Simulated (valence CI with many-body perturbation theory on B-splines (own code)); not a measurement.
E1 line list for Bk⁶⁶⁺

Computed by relativistic CI+MBPT: three valence electrons over a frozen Dirac-Fock core [Ar] 3d10, radial functions for each j: 11 s, 11 p, 9 d, 7 f, 5 g, 2 h, 1 i, with the one-electron correlation potential Σ1 (screened to all orders), the two-electron term Σ2, the three-electron term Σ3, Breit, model QED; selected single and double excitations, second order for the rest (own B-spline code, finite nucleus).

The last digits are not significant, and no measured levels were compared; by estimate large intervals hold to a few tenths of a per cent, small ones and those within an open d or f shell to about a per cent.

Lines 51 to 100 of 281 in falling wavelength, among levels below 12420 × 10³ cm⁻¹, chosen from the strongest by gf and those to the six lowest levels. Wavelengths and rates use the calculated energies. Electric multipoles are in the length gauge, E1 and E2 with the static RPA response of the core. Weak lines are less certain than strong ones. Lines between different terms over intervals too small for the method are left out, as are lines whose strength nearly cancels. The highest levels of a list are the least certain.

Levels are named by their leading jj configuration (3d3/2^4 stands for four electrons in 3d with j = 3/2), which in mixed levels can hold well under half, so a name can repeat and another be missing. Letters in brackets count levels of one name in rising energy.

```
λ vac (Å)                          Upper                       Lower   A (s⁻¹)  log gf  Branch %
    69.42  (4p1/2 4p3/2 4d5/2) J=5/2 [b]  (4s 4p3/2 4d5/2) J=7/2 [a]  5.43e+10   -0.63       0.9
    69.34          (4p1/2 4p3/2^2) J=3/2          (4s 4p3/2^2) J=5/2  9.58e+10   -0.56       1.0
    69.32  (4p1/2 4p3/2 4d5/2) J=7/2 [b]  (4s 4p3/2 4d5/2) J=7/2 [a]  3.33e+10   -0.72       0.7
    69.20          (4p1/2^2 4p3/2) J=3/2      (4s 4p1/2 4p3/2) J=5/2  1.29e+11   -0.43       4.3
    68.64          (4p1/2 4p3/2^2) J=5/2          (4s 4p3/2^2) J=5/2  6.02e+10   -0.59       0.9
    67.89      (4p1/2 4p3/2 4d5/2) J=9/2      (4s 4p3/2 4d5/2) J=9/2  5.78e+10   -0.40       1.8
    67.74  (4p1/2 4p3/2 4d3/2) J=5/2 [b]      (4s 4p3/2 4d3/2) J=7/2  9.94e+10   -0.39       0.8
    66.27  (4p1/2 4p3/2 4d3/2) J=3/2 [b]  (4s 4p3/2 4d3/2) J=5/2 [a]  6.32e+10   -0.78       0.5
    66.18          (4p1/2^2 4d3/2) J=3/2  (4s 4p1/2 4d3/2) J=3/2 [a]  3.77e+10   -1.00      12.6
    64.50          (4p1/2^2 4p3/2) J=3/2  (4s 4p1/2 4p3/2) J=3/2 [a]  3.36e+10   -1.08       1.1
    60.37     (4s 4p1/2 4d3/2) J=3/2 [a]  (4s 4p1/2 4p3/2) J=3/2 [b]  3.94e+10   -1.07      12.0
    56.92         (4s 4p1/2 4d3/2) J=5/2  (4s 4p1/2 4p3/2) J=3/2 [b]  9.83e+09   -1.54      10.5
    56.47  (4p1/2 4p3/2 4d3/2) J=5/2 [a]       (4p1/2 4p3/2^2) J=5/2  5.62e+10   -0.79       1.4
    55.77     (4s 4p1/2 4d3/2) J=3/2 [a]      (4s 4p1/2 4p3/2) J=5/2  1.33e+10   -1.61       4.0
    53.79          (4p1/2^2 4d3/2) J=3/2       (4p1/2^2 4p3/2) J=3/2  7.52e+10   -0.88      25.2
    52.82         (4s 4p1/2 4d3/2) J=5/2      (4s 4p1/2 4p3/2) J=5/2  5.16e+10   -0.89      55.3
    52.68     (4s 4p1/2 4d3/2) J=3/2 [a]  (4s 4p1/2 4p3/2) J=3/2 [a]  1.37e+10   -1.64       4.2
    52.32         (4s 4p1/2 4d3/2) J=1/2  (4s 4p1/2 4p3/2) J=3/2 [b]  4.78e+09   -2.41       0.1
    51.52     (4s 4p1/2 4d3/2) J=3/2 [b]  (4s 4p1/2 4p3/2) J=3/2 [b]  1.18e+10   -1.73       0.1
    50.03         (4s 4p1/2 4d3/2) J=5/2  (4s 4p1/2 4p3/2) J=3/2 [a]  1.54e+09   -2.46       1.7
    50.02             (4s^2 4d3/2) J=3/2          (4s^2 4p3/2) J=3/2  2.72e+10   -1.39       0.3
    48.14     (4s 4p1/2 4d3/2) J=3/2 [b]      (4s 4p1/2 4p3/2) J=5/2  1.00e+09   -2.86       0.0
    47.81             (4s^2 4p3/2) J=3/2          (4s 4p1/2^2) J=1/2  5.82e+08   -3.10      59.6
    46.45         (4s 4p1/2 4d3/2) J=1/2  (4s 4p1/2 4p3/2) J=3/2 [a]  1.53e+10   -2.00       0.2
    45.81     (4s 4p1/2 4d3/2) J=3/2 [b]  (4s 4p1/2 4p3/2) J=3/2 [a]  3.22e+10   -1.39       0.3
    45.07         (4s 4p1/2 4f7/2) J=5/2      (4s 4p1/2 4d5/2) J=3/2  4.74e+11   -0.06      74.8
    45.05     (4s 4p1/2 4f7/2) J=7/2 [b]  (4s 4p1/2 4d5/2) J=5/2 [b]  3.76e+11   -0.04      76.5
    44.69         (4s 4p1/2 4f7/2) J=5/2  (4s 4p1/2 4d5/2) J=5/2 [b]  8.05e+10   -0.84      12.7
    44.50             (4s^2 4f7/2) J=7/2          (4s^2 4d5/2) J=5/2  4.84e+11    0.06      99.8
    44.39          (4p1/2^2 4f7/2) J=7/2       (4p1/2^2 4d5/2) J=5/2  3.61e+11   -0.07      57.0
    44.34     (4s 4p1/2 4f7/2) J=7/2 [a]  (4s 4p1/2 4d5/2) J=5/2 [a]  4.35e+11    0.01      96.5
    44.23         (4s 4p1/2 4f7/2) J=9/2      (4s 4p1/2 4d5/2) J=7/2  3.59e+11    0.02      86.7
    43.68     (4s 4p1/2 4f7/2) J=7/2 [b]      (4s 4p1/2 4d5/2) J=7/2  6.21e+10   -0.85      12.6
    41.08     (4s 4p1/2 4d5/2) J=5/2 [a]  (4s 4p1/2 4p3/2) J=3/2 [b]  1.19e+10   -1.74       1.1
    40.52     (4s 4p3/2 4d5/2) J=3/2 [a]          (4s 4p3/2^2) J=3/2  3.73e+11   -0.44      18.8
    39.93     (4s 4p3/2 4d5/2) J=3/2 [a]          (4s 4p3/2^2) J=1/2  1.18e+11   -0.95       5.9
    39.41             (4s 4d3/2^2) J=5/2       (4p1/2 4p3/2^2) J=5/2  7.34e+10   -0.99       0.5
    39.00  (4p1/2 4p3/2 4d5/2) J=3/2 [a]       (4p1/2 4p3/2^2) J=3/2  5.20e+11   -0.32      10.1
    38.90  (4p1/2 4p3/2 4d5/2) J=5/2 [a]       (4p1/2 4p3/2^2) J=5/2  4.18e+11   -0.24       5.5
    38.90     (4s 4p1/2 4d5/2) J=5/2 [a]      (4s 4p1/2 4p3/2) J=5/2  3.38e+10   -1.34       3.2
    38.72         (4s 4p1/2 4d5/2) J=3/2      (4s 4p1/2 4p3/2) J=1/2  7.70e+11   -0.16      47.8
    38.69     (4s 4p1/2 4d5/2) J=5/2 [b]  (4s 4p1/2 4p3/2) J=3/2 [b]  7.33e+11   -0.01      73.7
    38.41         (4s 4p1/2 4d5/2) J=3/2  (4s 4p1/2 4p3/2) J=3/2 [b]  2.32e+11   -0.69      14.4
    38.17          (4p1/2^2 4d5/2) J=5/2       (4p1/2^2 4p3/2) J=3/2  8.15e+11    0.03      78.1
    38.11  (4p1/2 4p3/2 4d5/2) J=3/2 [b]       (4p1/2 4p3/2^2) J=1/2  8.57e+11   -0.13      15.9
    38.06      (4p1/2 4p3/2 4d5/2) J=1/2       (4p1/2 4p3/2^2) J=1/2  1.13e+12   -0.31      25.0
    38.04     (4s 4p3/2 4d5/2) J=5/2 [a]          (4s 4p3/2^2) J=5/2  7.84e+11    0.01      37.9
    37.94         (4s 4p3/2 4d5/2) J=1/2          (4s 4p3/2^2) J=1/2  1.22e+12   -0.28      70.6
    37.80     (4s 4p3/2 4d5/2) J=3/2 [b]          (4s 4p3/2^2) J=3/2  1.64e+11   -0.85       2.2
    37.73     (4s 4p1/2 4f5/2) J=5/2 [b]  (4s 4p1/2 4d3/2) J=3/2 [b]  4.81e+11   -0.21      59.8
```

The run behind this needed 2.1 min (wall time) on one thread of Arm Neoverse V1. The host was shared, so the time is rough.
